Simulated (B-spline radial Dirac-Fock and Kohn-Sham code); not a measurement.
Form factor and incoherent scattering function of Tl²⁺

System: the Tl²⁺ ion, [Xe] 4f14 5d10 6s1, inside a Watson sphere of charge -2 and radius 2.2 Å (a model of the Madelung potential; inside it an electron's potential energy is raised by 13.1 eV).

Input file task.json (cfg lists n, l and occupation; rrms is the nuclear radius in fm):

```json
{"items": [{
  "Z": 81,
  "q": 2,
  "cfg": [[1, 0, 2], [2, 0, 2], [2, 1, 6], [3, 0, 2], [3, 1, 6], [3, 2, 10], [4, 0, 2], [4, 1, 6], [4, 2, 10], [4, 3, 14], [5, 0, 2], [5, 1, 6], [5, 2, 10], [6, 0, 1]],
  "A": 205,
  "rrms": 5.4759,
  "watson": [-2, 2.2],
  "do": ["scatter"],
  "s": [0.0, 0.05, 0.06, 0.08, 0.09, 0.11, 0.14, 0.17, 0.22, 0.27, 0.33, 0.4, 0.5, 0.61, 0.76, 0.93, 1.15, 1.42, 1.75, 2.16, 2.67, 3.29, 4.06],
  "pz": [0, 0.1, 0.2, 0.3, 0.4, 0.5, 0.6, 0.8, 1.0, 1.2, 1.4, 1.6, 1.8, 2.0, 2.5, 3.0, 4.0, 5.0, 7.0, 10.0, 15.0, 20.0, 30.0, 40.0, 60.0, 100.0],
  "hv_scatter": [1000, 2000, 8047.8, 10000, 20000, 30000, 200000, 500000]
}]}
```

Launch: `python xray_run.py task.json out`

Calculated with a radial B-spline solver, using configuration-average Dirac-Fock orbitals. f₀ is the Fourier transform of the spherical electron density, S the Waller-Hartree incoherent function, and s = sin θ/λ. The electron scattering factor follows from the Mott-Bethe formula f_e = 0.023934 Å⁻¹·(Z − f₀)/s².

| s (Å⁻¹) | f₀ | S | f_e (Å) |
| --- | --- | --- | --- |
| 0 | 79.000 | 0.000 | – |
| 0.05 | 78.202 | 0.902 | 26.787 |
| 0.06 | 77.860 | 1.270 | 20.874 |
| 0.08 | 77.015 | 2.135 | 14.903 |
| 0.09 | 76.518 | 2.616 | 13.243 |
| 0.11 | 75.394 | 3.639 | 11.088 |
| 0.14 | 73.442 | 5.237 | 9.229 |
| 0.17 | 71.261 | 6.822 | 8.065 |
| 0.22 | 67.364 | 9.348 | 6.743 |
| 0.27 | 63.414 | 11.749 | 5.774 |
| 0.33 | 58.884 | 14.533 | 4.861 |
| 0.4 | 54.089 | 17.679 | 4.025 |
| 0.5 | 48.240 | 21.974 | 3.136 |
| 0.61 | 42.968 | 26.321 | 2.446 |
| 0.76 | 37.128 | 31.334 | 1.818 |
| 0.93 | 31.676 | 35.809 | 1.365 |
| 1.15 | 25.937 | 40.504 | 0.997 |
| 1.42 | 20.796 | 45.410 | 0.715 |
| 1.75 | 16.938 | 50.564 | 0.501 |
| 2.16 | 14.223 | 55.827 | 0.343 |
| 2.67 | 11.753 | 60.590 | 0.232 |
| 3.29 | 9.064 | 64.460 | 0.159 |
| 4.06 | 6.661 | 67.731 | 0.108 |

f₀ starts at the number of electrons, 79, and has fallen to half at s ≈ 0.70 Å⁻¹. The sum of ⟨r²⟩ over the electrons is 44.14 bohr². For an ion f_e diverges as s goes to zero, because of the net charge.
